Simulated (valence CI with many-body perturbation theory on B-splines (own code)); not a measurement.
**Sg CI: E2, M1, M2 decay**

Calculated by configuration interaction combined with many-body perturbation theory (CI+MBPT): four valence electrons over a frozen Dirac-Fock core [He], a basis of 11 s, 11 p, 10 d, 8 f, 5 g, 2 h functions for each j, with the one-electron correlation potential Σ1, the two-electron term Σ2, the three-electron term Σ3, Breit, model QED; selected CI, second order for the rest, scaled by the run's own slope (own B-spline code, finite nucleus).

The last digits are not significant, and no measured levels were compared; by estimate large intervals hold to a few tenths of a per cent, small ones and those within an open d or f shell to about a per cent. Among the levels kept, up to 1400 cm⁻¹ of a level comes from second order outside the variational space, and about a tenth of that is noise between levels of different J, which matters for small intervals.

Lines 1 to 50 of 114 in falling wavelength, among levels below 38296 eV, chosen from the decays that carry over 1 % of a level's rate. Wavelengths and rates use the calculated energies. Electric multipoles are in the length gauge, E1 and E2 with the static RPA response of the core. Weak lines are less certain than strong ones. Lines between different terms over intervals too small for the method are left out, as are lines whose strength nearly cancels. The highest levels of a list are the least certain.

Levels are named by their leading jj configuration (3d3/2^4 stands for four electrons in 3d with j = 3/2), which in mixed levels can hold well under half, so a name can repeat and another be missing. Letters in brackets count levels of one name in rising energy.

| λ vac (nm) | Upper | Lower | Type | A (s⁻¹) | Branch % |
| --- | --- | --- | --- | --- | --- |
| 0.3806 | (2s 2p1/2 2p3/2 3d5/2) J=5 | (2s 2p1/2 2p3/2 3s) J=3 | E2 | 3.95e+10 | 1.2 |
| 0.1505 | (2s 2p1/2 2p3/2 3p3/2) J=3 [a] | (2s 2p1/2^2 3p3/2) J=2 | M1 | 2.59e+12 | 1.6 |
| 0.1504 | (2s 2p1/2 2p3/2 3d5/2) J=4 [a] | (2s 2p1/2^2 3d5/2) J=3 | M1 | 2.60e+12 | 1.8 |
| 0.1504 | (2s 2p1/2 2p3/2^2) J=2 [a] | (2s 2p1/2^2 2p3/2) J=2 | M1 | 3.45e+12 | 2.2 |
| 0.1499 | (2s^2 2p1/2 2p3/2) J=1 | (2s^2 2p1/2^2) J=0 | M1 | 3.00e+12 | 100.0 |
| 0.1497 | (2s 2p1/2 2p3/2 3d5/2) J=5 | (2s 2p1/2^2 3d5/2) J=3 | E2 | 7.93e+10 | 2.4 |
| 0.1497 | (2s^2 2p1/2 2p3/2) J=2 | (2s^2 2p1/2^2) J=0 | E2 | 8.28e+10 | 100.0 |
| 0.1484 | (2s^2 2p3/2 3p1/2) J=1 | (2s^2 2p1/2 3p1/2) J=0 | M1 | 1.54e+12 | 2.2 |
| 0.1482 | (2s^2 2p3/2^2) J=2 | (2s^2 2p1/2 2p3/2) J=2 | M1 | 2.31e+12 | 23.8 |
| 0.1482 | (2s^2 2p3/2^2) J=2 | (2s^2 2p1/2 2p3/2) J=2 | E2 | 1.52e+11 | 1.6 |
| 0.1480 | (2s^2 2p3/2^2) J=2 | (2s^2 2p1/2 2p3/2) J=1 | M1 | 2.29e+12 | 23.6 |
| 0.1476 | (2s^2 2p3/2 3p3/2) J=1 | (2s^2 2p1/2 3p3/2) J=1 | M1 | 1.94e+12 | 1.5 |
| 0.1476 | (2s^2 2p3/2 3p3/2) J=3 | (2s^2 2p1/2 3p3/2) J=2 | M1 | 2.33e+12 | 1.8 |
| 0.1475 | (2s^2 2p3/2 3d5/2) J=4 | (2s^2 2p1/2 3d5/2) J=3 | M1 | 2.32e+12 | 18.9 |
| 0.1466 | (2s^2 2p3/2 3p1/2) J=2 | (2s^2 2p1/2 3p1/2) J=1 | M1 | 2.33e+12 | 3.7 |
| 0.1466 | (2s^2 2p3/2 3p1/2) J=1 | (2s^2 2p1/2 3p1/2) J=1 | M1 | 7.74e+11 | 1.1 |
| 0.1463 | (2s^2 2p3/2^2) J=0 | (2s^2 2p1/2 2p3/2) J=2 | E2 | 2.29e+11 | 2.3 |
| 0.1461 | (2s^2 2p3/2^2) J=0 | (2s^2 2p1/2 2p3/2) J=1 | M1 | 4.73e+12 | 47.1 |
| 0.1459 | (2s^2 2p3/2 3p3/2) J=0 | (2s^2 2p1/2 3p3/2) J=1 | M1 | 2.36e+12 | 1.6 |
| 0.1406 | (2s 2p1/2^2 2p3/2) J=2 | (2s^2 2p1/2^2) J=0 | M2 | 2.00e+10 | 21.9 |
| 0.07019 | (2s 2p1/2^2 3p1/2) J=0 | (2s 2p1/2^2 2p3/2) J=1 | M1 | 2.85e+12 | 8.8 |
| 0.06971 | (2s^2 2p3/2 3p1/2) J=2 | (2s^2 2p3/2^2) J=0 | E2 | 4.35e+12 | 6.9 |
| 0.06970 | (2s^2 2p3/2 3p1/2) J=1 | (2s^2 2p3/2^2) J=0 | M1 | 9.43e+11 | 1.4 |
| 0.06963 | (2s^2 2p1/2 3p1/2) J=1 | (2s^2 2p1/2 2p3/2) J=2 | E2 | 1.12e+13 | 41.7 |
| 0.06963 | (2s^2 2p1/2 3p1/2) J=1 | (2s^2 2p1/2 2p3/2) J=2 | M1 | 2.42e+12 | 9.0 |
| 0.06960 | (2s 2p1/2^2 3p1/2) J=0 | (2s 2p1/2^2 2p3/2) J=2 | E2 | 2.24e+13 | 69.2 |
| 0.06958 | (2s^2 2p1/2 3p1/2) J=1 | (2s^2 2p1/2 2p3/2) J=1 | E2 | 1.12e+13 | 41.8 |
| 0.06958 | (2s^2 2p1/2 3p1/2) J=1 | (2s^2 2p1/2 2p3/2) J=1 | M1 | 4.87e+11 | 1.8 |
| 0.06928 | (2s^2 2p3/2 3p1/2) J=2 | (2s^2 2p3/2^2) J=2 | E2 | 1.57e+13 | 24.9 |
| 0.06928 | (2s^2 2p3/2 3p1/2) J=2 | (2s^2 2p3/2^2) J=2 | M1 | 1.45e+12 | 2.3 |
| 0.06927 | (2s^2 2p3/2 3p1/2) J=1 | (2s^2 2p3/2^2) J=2 | E2 | 1.13e+13 | 16.3 |
| 0.06927 | (2s^2 2p3/2 3p1/2) J=1 | (2s^2 2p3/2^2) J=2 | M1 | 2.40e+12 | 3.5 |
| 0.06922 | (2s^2 2p1/2 3p1/2) J=0 | (2s^2 2p1/2 2p3/2) J=2 | E2 | 2.24e+13 | 43.6 |
| 0.06918 | (2s^2 2p1/2 3p1/2) J=0 | (2s^2 2p1/2 2p3/2) J=1 | M1 | 2.81e+12 | 5.5 |
| 0.06171 | (2s 2p1/2 2p3/2 3p3/2) J=4 | (2s 2p1/2 2p3/2^2) J=2 [b] | E2 | 1.13e+12 | 1.1 |
| 0.06160 | (2s 2p1/2^2 3p3/2) J=2 | (2s 2p1/2^2 2p3/2) J=1 | E2 | 3.74e+12 | 1.9 |
| 0.06118 | (2s 2p1/2 2p3/2 3p3/2) J=4 | (2s 2p1/2 2p3/2^2) J=3 | E2 | 8.69e+12 | 8.8 |
| 0.06117 | (2s^2 2p3/2 3p3/2) J=2 | (2s^2 2p3/2^2) J=0 | E2 | 5.31e+12 | 4.1 |
| 0.06116 | (2s 2p1/2 2p3/2 3p3/2) J=3 [a] | (2s 2p1/2 2p3/2^2) J=2 [a] | E2 | 8.59e+12 | 5.2 |
| 0.06115 | (2s 2p1/2 2p3/2 3p3/2) J=0 [b] | (2s 2p1/2 2p3/2^2) J=2 [b] | E2 | 1.54e+13 | 2.2 |
| 0.06114 | (2s 2p1/2^2 3p3/2) J=2 | (2s 2p1/2^2 2p3/2) J=2 | E2 | 9.09e+12 | 4.7 |
| 0.06111 | (2s 2p1/2 2p3/2 3p3/2) J=1 [d] | (2s 2p1/2 2p3/2^2) J=1 [a] | E2 | 7.76e+12 | 1.0 |
| 0.06111 | (2s 2p1/2 2p3/2 3p3/2) J=1 [d] | (2s 2p1/2 2p3/2^2) J=2 [b] | E2 | 8.58e+12 | 1.1 |
| 0.06109 | (2s^2 2p1/2 3p3/2) J=2 | (2s^2 2p1/2 2p3/2) J=2 | E2 | 9.20e+12 | 8.8 |
| 0.06109 | (2s^2 2p1/2 3p3/2) J=1 | (2s^2 2p1/2 2p3/2) J=2 | E2 | 6.60e+12 | 7.0 |
| 0.06106 | (2s^2 2p1/2 3p3/2) J=2 | (2s^2 2p1/2 2p3/2) J=1 | E2 | 3.98e+12 | 3.8 |
| 0.06105 | (2s^2 2p1/2 3p3/2) J=1 | (2s^2 2p1/2 2p3/2) J=1 | E2 | 6.65e+12 | 7.1 |
| 0.06100 | (2s^2 2p3/2 3p3/2) J=3 | (2s^2 2p3/2^2) J=2 | E2 | 1.06e+13 | 8.4 |
| 0.06099 | (2s^2 2p3/2 3p3/2) J=1 | (2s^2 2p3/2^2) J=2 | E2 | 1.06e+13 | 8.3 |
| 0.06096 | (2s 2p1/2 2p3/2 3p3/2) J=0 [a] | (2s 2p1/2 2p3/2^2) J=2 [a] | E2 | 1.75e+13 | 1.2 |

Timing: the calculation behind this took 2.3 min on one thread of Intel Xeon Platinum 8259CL (Skylake/Cascade Lake). The host was shared with other jobs, which can slow a run.
